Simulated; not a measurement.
Kinetic energies: the exact non-interacting value of the Kohn-Sham orbitals and orbital-free approximations, as 100 (|E| - |E exact|)/|E exact|, negative where the magnitude is too small. Species: Pb20+ [Kr] 4d10 4f14 5s2; Lr2+ [Rn] 5f14 7s1. Method: non-relativistic Kohn-Sham, LDA (Slater exchange, Perdew-Wang correlation), spin-polarised, spherical densities, point nucleus; computed with a radial shooting solver on a logarithmic mesh with Libxc functionals. Every spin shell is full or empty, so the densities are truly spherical. Functionals are evaluated on that one density, not self-consistently.

[
 {"functional": "exact (hartree)", "Pb20+": "19365.3", "Lr2+": "33542.6"},
 {"functional": "Thomas-Fermi", "Pb20+": "-4.64", "Lr2+": "-4.24"},
 {"functional": "von Weizsacker", "Pb20+": "-64.54", "Lr2+": "-67.52"},
 {"functional": "TF + vW", "Pb20+": "+30.82", "Lr2+": "+28.24"},
 {"functional": "TF + vW/9", "Pb20+": "-0.70", "Lr2+": "-0.63"},
 {"functional": "TF + vW/5", "Pb20+": "+2.46", "Lr2+": "+2.25"},
 {"functional": "LC94", "Pb20+": "0.00", "Lr2+": "+0.04"},
 {"functional": "APBEK", "Pb20+": "+0.03", "Lr2+": "+0.05"},
 {"functional": "revAPBEK", "Pb20+": "+0.17", "Lr2+": "+0.17"},
 {"functional": "Perdew 92", "Pb20+": "-0.69", "Lr2+": "-0.63"},
 {"functional": "Thakkar", "Pb20+": "-0.80", "Lr2+": "-0.84"},
 {"functional": "Pearson", "Pb20+": "-0.86", "Lr2+": "-0.76"},
 {"functional": "LKT", "Pb20+": "+15.96", "Lr2+": "+14.47"},
 {"functional": "PG1", "Pb20+": "+12.46", "Lr2+": "+11.25"},
 {"functional": "DePristo-Kress", "Pb20+": "-0.22", "Lr2+": "-0.20"},
 {"functional": "Ernzerhof", "Pb20+": "-0.48", "Lr2+": "-0.45"}
]

Timing: of two timed runs behind this, the shorter needed 0.19 s of wall time and the longer 0.3 s, on one thread (processor not recorded).
